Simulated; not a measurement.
Reactions of `CC(C)[S][Al]([CH3])[CH3]`.

Calculated with an electronic-structure code (gas phase, PBE0-D4/def2-TZVP geometries, no zero-point term in ΔE). CCSD(T)/CBS adds triple-zeta CCSD(T) − MP2 to the extrapolated MP2 energy (def2 sets, frozen cores). This one scheme is used for every species, atoms too. DFT in def2-TZVPP. No spin–orbit coupling; open shells (•) take unrestricted orbitals. Spin–orbit coupling would lower the free atoms: a little for Al, C, S. def2 core potentials past Kr. For Te outer-core shells are correlated without core-valence functions, so the limit isn't a true one: a few kJ/mol of doubt a bond, and 10 to 20 or more in all where bonds break to atoms. One conformer a species, not always the lowest.

```csv
reaction,PBE0-D4 (kJ/mol),MP2/CBS(def2) (kJ/mol),CCSD(T)/CBS(def2) (kJ/mol)
`CC(C)[S][Al]([CH3])[CH3]` + NH₃ → `[CH3][Al]([CH3])[NH2]` + `CC(C)S`,27,26,22
`CC(C)[S][Al]([CH3])[CH3]` + H–F → `[CH3][Al]([CH3])[F]` + `CC(C)S`,-70,-72,-76
`CC(C)[S][Al]([CH3])[CH3]` → Al• + 5 C• + 13 H• + S•,7586,7621,7555
`CC(C)[S][Al]([CH3])[CH3]` + `CCl` → `[CH3][Al]([CH3])[Cl]` + `CSC(C)C`,-75,-80,-77
`CC(C)[S][Al]([CH3])[CH3]` + `BN` → `B[NH][Al]([CH3])[CH3]` + `CC(C)S`,40,37,34
`CC(C)[S][Al]([CH3])[CH3]` + HCl → `[CH3][Al]([CH3])[Cl]` + `CC(C)S`,-57,-57,-58
`CC(C)[S][Al]([CH3])[CH3]` + H₂ → `[CH3][AlH][CH3]` + `CC(C)S`,102,115,104
`CC(C)[S][Al]([CH3])[CH3]` + `C=C[SiH3]` → `C=[CH][Al]([CH3])[CH3]` + `CC(C)S[SiH3]`,55,56,56
`CC(C)[S][Al]([CH3])[CH3]` + `CCCF` → `[CH3][Al]([CH3])[CH2]F` + `CCSC(C)C`,162,166,163
`CC(C)[S][Al]([CH3])[CH3]` + H₂Te → `[CH3][Al]([CH3])[TeH]` + `CC(C)S`,-13,-18,-14
```

Largest T1 diagnostic: 0.018, for Al•.

Wall-clock times of runs on species here (2 to 20 atoms): PBE0-D4/def2-TZVPP single point (22 runs), 0.05 to 10 s each on 2 to 4 threads, plus one NVIDIA H100 GPU for 3 of the runs; PBE0-D4/def2-TZVP vibrational analysis (18 runs), 0.15 s to 4.4 min each on 2 to 4 threads. They ran on various AMD EPYC, Arm Neoverse and Intel Xeon processors (where recorded). Some hosts and some GPUs were shared with other jobs. The program was a development build.
